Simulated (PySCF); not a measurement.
Work out the structure from these simulated measurements.

Formula: C6H7N.

| Item | Value |
| --- | --- |
| Dipole | 2.77 D [CAM-B3LYP/def2-SVPD] |
| Rotational structure | rotational constants A, B, C: 5.925, 2.572, 1.814 GHz [GFN2-xTB] |
| 1H NMR | chemical shifts (computed TMS as zero) by class: 8.87 (2 H), 7.24 (2 H), 2.51 (3 H) ppm [GIAO PBE0/pcSseg-1] |
| UV, first state | lowest singlet excitation: 5.17 eV (240 nm, f = 0.005) [TDDFT CAM-B3LYP/def2-SVPD] |
| NMR, other nuclei | isotropic shieldings of nuclei other than C and H, by class: -85 (1 N) ppm [GIAO PBE0/pcSseg-1] |
| UV, strongest line | among the 8 lowest singlet transitions: S6 at 7.29 eV (170 nm, f = 0.583) [TDDFT CAM-B3LYP/def2-SVPD] |
| 13C NMR | chemical shifts (computed TMS as zero) by class: 155.9 (2 C), 152.2 (1 C), 128.9 (2 C), 23.9 (1 C) ppm [GIAO PBE0/pcSseg-1] |
| Polarisability | 73.4 au [CAM-B3LYP/def2-SVPD] |

Gas-phase values; electronic properties from PySCF, density fitting. Levels stand in brackets. Isolated species at its GFN2-xTB geometry, gas phase. Each NMR value is the plain mean over a class of atoms that symmetry, rotation or inversion makes alike.

Question: Propose a structure and show how it fits.

Answer: Numbering: `[CH3:1][c:2]1[cH:3][cH:4][n:5][cH:6][cH:7]1`. Its formula, C6H7N, gives 4 degrees of unsaturation: 1 ring and 3 π bonds in the structure found (Kekulé form). 6 carbons fall into 4 classes; from least to most shielded: aromatic CH next to a ring nitrogen [C4/C6] (155.9 ppm, 2 C), substituted aromatic carbon [C2] (152.2 ppm), aromatic CH carbon [C3/C7] (128.9 ppm, 2 C), benzylic-type carbon [C1] (23.9 ppm). Hydrogen classes from least to most shielded: 2 H on 2 like atoms (aromatic CH next to a ring nitrogen), C4/C6 (8.87 ppm), 2 H on 2 aromatic CH carbons, C3/C7 (7.24 ppm), 3 H on a benzylic-type carbon, C1 (2.51 ppm). The other shieldings belong to: -85 ppm, pyridine-type nitrogen [N5]. The optimised geometry has point group Cs and is an asymmetric top. Structure: `c1(ccncc1)C` (4-methylpyridine). Computed isomers that give other values at the same levels: `Cc1cccnc1` (dipole moment: 2.51 D; this holds for the one conformer computed); `C#CCCCC#N` (13C chemical shifts (computed TMS as zero) by class: 123.9 (1 C), 87.6 (1 C), 77.0 (1 C), 30.2 (1 C), 19.0 (1 C), 15.7 (1 C) ppm); `[H]/N=C\C=C=C=CC` (13C chemical shifts (computed TMS as zero) by class: 186.4 (1 C), 171.3 (1 C), 171.1 (1 C), 125.2 (1 C), 111.8 (1 C), 24.9 (1 C) ppm). The assignments are read from this structure; whether some other isomer fits the data as well wasn't checked.

Wall-clock times with 14 atoms in the input: PBE0/pcSseg-1 NMR shielding (3 runs), 16 to 35 s each; TDDFT CAM-B3LYP/def2-SVPD (2 runs), 25 to 30 s each. They ran on one thread of Arm Neoverse N1 (where recorded). This isn't a like-for-like benchmark. Some hosts were shared, so the times are rough.
